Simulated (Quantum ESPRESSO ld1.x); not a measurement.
Problem. Ra4+, configuration [Xe] 4f14 5d9 6s2 6p4 6d1 (not the ground configuration). Calculated with ld1.x of Quantum ESPRESSO 7.5: Dirac Kohn-Sham, PW91, spin-unpolarised, spherical densities, point nucleus; open shells are shared between the two j in proportion to 2j + 1. Some entries of the table are withheld. Estimate them.

orbital     occ.  eigenvalue (Ry)  <r> (bohr)  <1/r> (bohr^-1)
1s1/2          2         -7649.76     0.01455            113.8
2s1/2          2         -1407.31     0.06041            28.49
2p1/2          2         -1354.92     0.04920            28.40
2p3/2          4         -1128.73     0.05890            21.65
3s1/2          2         -351.702      0.1571            10.40
3p1/2          2         -327.986      0.1480            10.30
3p3/2          4         -276.493      0.1655            8.524
3d3/2          4         -238.435      0.1431            8.426
3d5/2          6         -227.763      0.1484            8.052
4s1/2          2              (1)      0.3435            4.446
4p1/2          2         -78.4270      0.3429            4.333
4p3/2          4         -65.3121      0.3785            3.720
4d3/2          4         -48.4075      0.3777            3.534
4d5/2          6         -45.9721      0.3887            3.403
4f5/2          6         -23.8430      0.3846            3.114
4f7/2          8         -23.2370      0.3902            3.065
5s1/2          2         -21.2126      0.7296            1.936
5p1/2          2         -17.2867      0.7642            1.823
5p3/2          4         -14.3687      0.8432            1.602
5d3/2        3.6         -8.64088      0.9616            1.376
5d5/2        5.4         -8.21518      0.9900            1.329
6s1/2          2         -5.47794       1.588           0.8342
6p1/2    1.33333         -4.32606       1.754           0.7476
6p3/2    2.66667         -3.78637       1.933           0.6674
5f5/2          0         -2.56765       1.559           0.8325
5f7/2          0         -2.52549       1.584           0.8180
6d3/2        0.4         -2.34159         (2)           0.5138
6d5/2        0.6         -2.27971         (3)           0.5004
7s1/2          0         -2.12512       3.266           0.3966

Solution. 
(1) 4s1/2 eigenvalue (Ry): -88.9491
(2) 6d3/2 <r> (bohr): 2.486
(3) 6d5/2 <r> (bohr): 2.549

Timing: the run behind this needed 1 s of wall time on one thread (processor not recorded).
